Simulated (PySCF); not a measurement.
Isomers of C6H6F4O, mass 170.035 u with the commonest isotopes. The calculation used PBE0/pcSseg-1 in PySCF (dipole) on a GFN2-xTB geometry, gas phase. One conformer each, none proved a minimum here; rigid rotors.

Task: Order these by dipole moment, largest first.
A. `[F:1][C:2]([F:3])=[C:4]([F:5])[C@:6]1([F:7])[CH2:8][CH2:9][O:10][CH2:11]1` with C2–C4–C6–F7 0°, C4–C6–C8–C9 -141°, C6–C8–C9–O10 36°, C8–C9–O10–C11 -41°, C9–O10–C11–C6 28°
B. `[F:1][C@@H:2]1[CH2:3][CH2:4][C:5]([C:6]([F:7])([F:8])[F:9])=[CH:10][O:11]1` with F1–C2–C3–C4 -62°, C2–C3–C4–C5 -47°, C3–C4–C5–C6 -159°, C5–C10–O11–C2 8°
C. `[CH3:1][CH2:2]/[CH:3]=[C:4](/[C:5](=[O:6])[F:7])[C:8]([F:9])([F:10])[F:11]` with C1–C2–C3–C4 173°, C3–C4–C5–O6 -7°
D. `[CH3:1][C@@:2]1([C:3](=[O:4])[F:5])[CH2:6][C@H:7]1[C:8]([F:9])([F:10])[F:11]` with C1–C2–C3–O4 -176°
E. `[CH3:1][CH2:2]/[C:3](=[CH:4]/[C:5]([F:6])([F:7])[F:8])[C:9](=[O:10])[F:11]` with C1–C2–C3–C4 115°, C2–C3–C9–O10 142°
F. `[F:1][C:2]([F:3])([F:4])[CH2:5][O:6][C@@:7]1([F:8])[C@@H:9]2[CH2:10][C@H:11]12` with C2–C5–O6–C7 -72°, C5–O6–C7–F8 -56°
G. `[F:1][C:2]1=[CH:3][CH2:4][O:5][C@H:6]1[CH2:7][C:8]([F:9])([F:10])[F:11]` with O5–C6–C7–C8 -63°

Result: E (4.57 D), C (4.19 D), G (3.19 D), B (3.00 D), D (2.06 D), A (1.44 D), F (1.10 D).

Task: Order these by out-of-plane moment Σ m c² = (Ia + Ib − Ic)/2, largest first.
A. `[F:1][C:2]([F:3])=[C:4]([F:5])[C@:6]1([F:7])[CH2:8][CH2:9][O:10][CH2:11]1` with C2–C4–C6–F7 0°, C4–C6–C8–C9 -141°, C6–C8–C9–O10 36°, C8–C9–O10–C11 -41°, C9–O10–C11–C6 28°
B. `[F:1][C:2]1=[CH:3][CH2:4][O:5][C@H:6]1[CH2:7][C:8]([F:9])([F:10])[F:11]` with O5–C6–C7–C8 -63°
C. `[CH3:1][C@@:2]1([C:3](=[O:4])[F:5])[CH2:6][C@H:7]1[C:8]([F:9])([F:10])[F:11]` with C1–C2–C3–O4 -176°
D. `[CH3:1][CH2:2]/[C:3](=[CH:4]/[C:5]([F:6])([F:7])[F:8])[C:9](=[O:10])[F:11]` with C1–C2–C3–C4 115°, C2–C3–C9–O10 142°
E. `[CH3:1]/[C:2]([C:3](=[O:4])[F:5])=[C:6](\[CH3:7])[C:8]([F:9])([F:10])[F:11]` with C1–C2–C3–O4 37°
F. `[F:1][C@@H:2]1[CH2:3][CH2:4][C:5]([C:6]([F:7])([F:8])[F:9])=[CH:10][O:11]1` with F1–C2–C3–C4 -62°, C2–C3–C4–C5 -47°, C3–C4–C5–C6 -159°, C5–C10–O11–C2 8°
G. `[F:1][C:2]([F:3])([F:4])[CH2:5][O:6][C@@:7]1([F:8])[C@@H:9]2[CH2:10][C@H:11]12` with C2–C5–O6–C7 -72°, C5–O6–C7–F8 -56°
H. `[CH3:1][CH2:2]/[CH:3]=[C:4](/[C:5](=[O:6])[F:7])[C:8]([F:9])([F:10])[F:11]` with C1–C2–C3–C4 173°, C3–C4–C5–O6 -7°
I. `[CH3:1][C@@:2]1([F:3])[CH2:4][O:5][C@@H:6]1[C:7]([F:8])=[C:9]([F:10])[F:11]` with O5–C6–C7–F8 142°

Result: I (110.56 u·Å²), C (94.61 u·Å²), G (91.28 u·Å²), F (85.74 u·Å²), D (80.14 u·Å²), E (68.05 u·Å²), A (61.79 u·Å²), B (58.63 u·Å²), H (48.39 u·Å²).

Task: Order these by radius of gyration √(Σ m r²/M), smallest first.
A. `[CH3:1]/[C:2]([C:3](=[O:4])[F:5])=[C:6](\[CH3:7])[C:8]([F:9])([F:10])[F:11]` with C1–C2–C3–O4 37°
B. `[F:1][C:2]([F:3])=[C:4]([F:5])[C@:6]1([F:7])[CH2:8][CH2:9][O:10][CH2:11]1` with C2–C4–C6–F7 0°, C4–C6–C8–C9 -141°, C6–C8–C9–O10 36°, C8–C9–O10–C11 -41°, C9–O10–C11–C6 28°
C. `[CH3:1][CH2:2]/[C:3](=[CH:4]/[C:5]([F:6])([F:7])[F:8])[C:9](=[O:10])[F:11]` with C1–C2–C3–C4 115°, C2–C3–C9–O10 142°
D. `[F:1][C:2]([F:3])([F:4])[CH2:5][O:6][C@@:7]1([F:8])[C@@H:9]2[CH2:10][C@H:11]12` with C2–C5–O6–C7 -72°, C5–O6–C7–F8 -56°
E. `[F:1][C:2]1=[CH:3][CH2:4][O:5][C@H:6]1[CH2:7][C:8]([F:9])([F:10])[F:11]` with O5–C6–C7–C8 -63°

Result: A (2.138 Å), D (2.196 Å), B (2.255 Å), C (2.283 Å), E (2.334 Å).

```json
{"SMILES": "CC/C(=C/C(F)(F)F)C(=O)F", "point group": "C1", "Ia (u·Å²)": "282.81", "Ib (u·Å²)": "683.74", "Ic (u·Å²)": "806.27", "κ": "-0.81", "μa (D)": "2.38", "μb (D)": "3.78", "μc (D)": "0.94"}
{"SMILES": "FC1=CCO[C@H]1CC(F)(F)F", "point group": "C1", "Ia (u·Å²)": "251.98", "Ib (u·Å²)": "732.76", "Ic (u·Å²)": "867.48", "κ": "-0.85", "μa (D)": "3.00", "μb (D)": "0.05", "μc (D)": "1.09"}
{"SMILES": "FC(F)(F)CO[C@@]1(F)[C@@H]2C[C@@H]21", "point group": "C1", "Ia (u·Å²)": "221.50", "Ib (u·Å²)": "689.48", "Ic (u·Å²)": "728.42", "κ": "-0.95", "μa (D)": "0.60", "μb (D)": "0.23", "μc (D)": "0.89"}
{"SMILES": "CC/C=C(/C(=O)F)C(F)(F)F", "point group": "C1", "Ia (u·Å²)": "373.40", "Ib (u·Å²)": "569.49", "Ic (u·Å²)": "846.12", "κ": "-0.23", "μa (D)": "4.13", "μb (D)": "0.67", "μc (D)": "0.05"}
{"SMILES": "F[C@@H]1CCC(C(F)(F)F)=CO1", "point group": "C1", "Ia (u·Å²)": "224.93", "Ib (u·Å²)": "735.92", "Ic (u·Å²)": "789.37", "κ": "-0.94", "μa (D)": "2.24", "μb (D)": "0.92", "μc (D)": "1.77"}
{"SMILES": "C[C@@]1(C(=O)F)C[C@H]1C(F)(F)F", "point group": "C1", "Ia (u·Å²)": "240.96", "Ib (u·Å²)": "740.02", "Ic (u·Å²)": "791.75", "κ": "-0.94", "μa (D)": "0.41", "μb (D)": "0.95", "μc (D)": "1.78"}
{"SMILES": "C/C(C(=O)F)=C(\\C)C(F)(F)F", "point group": "C1", "Ia (u·Å²)": "321.50", "Ib (u·Å²)": "523.55", "Ic (u·Å²)": "708.94", "κ": "-0.41", "μa (D)": "0.56", "μb (D)": "4.54", "μc (D)": "0.66"}
{"SMILES": "FC(F)=C(F)[C@]1(F)CCOC1", "point group": "C1", "Ia (u·Å²)": "230.82", "Ib (u·Å²)": "695.87", "Ic (u·Å²)": "803.09", "κ": "-0.88", "μa (D)": "1.02", "μb (D)": "0.39", "μc (D)": "0.93"}
{"SMILES": "C[C@@]1(F)CO[C@@H]1C(F)=C(F)F", "point group": "C1", "Ia (u·Å²)": "287.13", "Ib (u·Å²)": "611.30", "Ic (u·Å²)": "677.32", "κ": "-0.84", "μa (D)": "3.11", "μb (D)": "0.29", "μc (D)": "0.00"}
```

Run times: 9 timed runs behind this (PBE0/pcSseg-1 NMR shielding; inputs of 17 atoms) took 39 s to 2.3 min of wall time each (median 71 s), on one thread of Arm Neoverse N1 or Arm Neoverse V1 (where recorded). Some hosts were shared, so the times are rough.
